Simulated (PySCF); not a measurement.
This PySCF input asks for the NMR shieldings of `C#[N+][GaH2-][CH]1CCC1`, C5H10GaN; the geometry comes from GFN2-xTB.

```python
import basis_set_exchange as bse
import numpy as np
from pyscf import gto, dft
from pyscf.prop import nmr

atoms = """
C     3.345320    0.762325   -0.344483
N     2.624989   -0.086381   -0.609785
Ga    0.935340   -1.168241   -0.796622
C    -0.365308    0.376821   -0.559154
C    -1.826056   -0.123999   -0.488711
C    -1.681396   -0.184702    1.033647
C    -0.463930    0.738452    0.939141
H     4.015528    1.547265   -0.104610
H     1.241846   -1.823103   -2.163498
H     1.240230   -2.058482    0.433141
H    -0.222140    1.235905   -1.228559
H    -2.062978   -1.067261   -0.992143
H    -2.544006    0.633747   -0.807121
H    -2.525087    0.164902    1.627492
H    -1.390552   -1.186156    1.362484
H    -0.716703    1.785100    1.115280
H     0.387903    0.465836    1.573589
"""
names = dict.fromkeys(["C", "N", "Ga", "H"], "pcSseg-1")
basis = {el: gto.basis.parse(bse.get_basis(n, elements=[el], fmt="nwchem")) for el, n in names.items()}
mol = gto.M(atom=atoms, basis=basis, charge=0, verbose=0)
mf = dft.RKS(mol, xc="PBE0")
mf.grids.level = 2
mf.grids.alignment = dft.numint.BLKSIZE   # the property module wants whole blocks of grid points
mf.conv_tol = 1e-9
mf.kernel()

calc = nmr.RKS(mf)   # GIAO
C = mf.mo_coeff
Co = C[:, mf.mo_occ > 0]
resp = mf.gen_response(singlet=True, hermi=2)
def vind(x):   # induced exchange potential for any number of trial vectors
    d = np.einsum("pi,xij,qj->xpq", C, 2 * x.reshape(-1, C.shape[1], Co.shape[1]), Co, optimize=True)
    return np.einsum("xpq,pi,qj->xij", resp(d - d.transpose(0, 2, 1)), C, Co, optimize=True).ravel()
mo1, _ = nmr.rhf.solve_mo1(calc, with_cphf=vind)
sigma = calc.kernel(mo1)
for i, s in enumerate(sigma):   # ppm
    w = np.linalg.eigvalsh((s + s.T) / 2)
    print("%2d %-2s iso %8.1f  s11 %8.1f  s22 %8.1f  s33 %8.1f" % (i, mol.atom_pure_symbol(i), w.mean(), *w))
```

**Question.** Give the expected output.

**Answer.** 
```
 0 C  iso     66.5  s11    -28.1  s22    -25.5  s33    253.2
 1 N  iso      2.4  s11   -175.4  s22   -169.2  s33    352.0
 2 Ga iso   1505.5  s11   1424.7  s22   1510.3  s33   1581.5
 3 C  iso    160.7  s11    150.6  s22    157.3  s33    174.1
 4 C  iso    159.5  s11    146.7  s22    157.5  s33    174.4
 5 C  iso    163.5  s11    146.8  s22    166.2  s33    177.5
 6 C  iso    157.3  s11    139.7  s22    158.5  s33    173.6
 7 H  iso     28.1  s11     22.9  s22     23.6  s33     37.8
 8 H  iso     27.6  s11     21.0  s22     23.0  s33     39.0
 9 H  iso     27.4  s11     21.4  s22     23.5  s33     37.3
10 H  iso     29.9  s11     25.9  s22     28.6  s33     35.1
11 H  iso     29.7  s11     25.1  s22     28.1  s33     36.1
12 H  iso     29.3  s11     26.1  s22     26.9  s33     34.8
13 H  iso     29.7  s11     25.9  s22     26.2  s33     37.1
14 H  iso     29.2  s11     25.6  s22     28.5  s33     33.4
15 H  iso     29.2  s11     26.4  s22     26.9  s33     34.2
16 H  iso     29.6  s11     25.2  s22     28.8  s33     34.9
```

These numbers come from an equivalent density-fitted implementation of the same equations, which agrees with the script to about 0.01 ppm for H and up to a few tenths of a ppm for heavy atoms, so last digits may differ.

Relativistic effects, spin–orbit coupling among them, are left out; they matter for Ga and for the light atoms bonded to it.

Size and cost of the density-fitted run: 193 basis functions, 35 s wall time on 1 thread of an Arm Neoverse V2, shared host; peak memory 0.91 GiB.
